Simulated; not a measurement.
All-electron atom: Gd4+ in [Xe] 4f6. Calculated with a radial shooting solver on a logarithmic mesh with Libxc functionals: Dirac Kohn-Sham, PBE, spin-unpolarised, spherical densities, finite nucleus; open shells fill j = l - 1/2 first; Fermi nuclear charge, rms radius 5.1569 fm.

Spin-orbit splittings of the eigenvalues, e(l+1/2) - e(l-1/2), with zeta = 2 splitting/(2l+1) and mean radii in bohr:

\begin{tabular}{lrrrrr}
shell & occ. & splitting (eV) & zeta (eV) & <r> j=l-1/2 & <r> j=l+1/2 \\ \hline
2p & 6 & 695.8 & 463.9 & 0.07746 & 0.08430 \\
3p & 6 & 142.7 & 95.14 & 0.2336 & 0.2467 \\
3d & 10 & 31.08 & 12.43 & 0.2188 & 0.2228 \\
4p & 6 & 31.93 & 21.28 & 0.5636 & 0.5927 \\
4d & 10 & 5.803 & 2.321 & 0.6268 & 0.6370 \\
4f & 6 & 0.8211 & 0.2346 & 0.7984 & 0.8067 \\
5p & 6 & 4.968 & 3.312 & 1.420 & 1.496 \\
\end{tabular}

Run time: the run behind this needed 0.15 s (wall time) on one thread (processor not recorded).
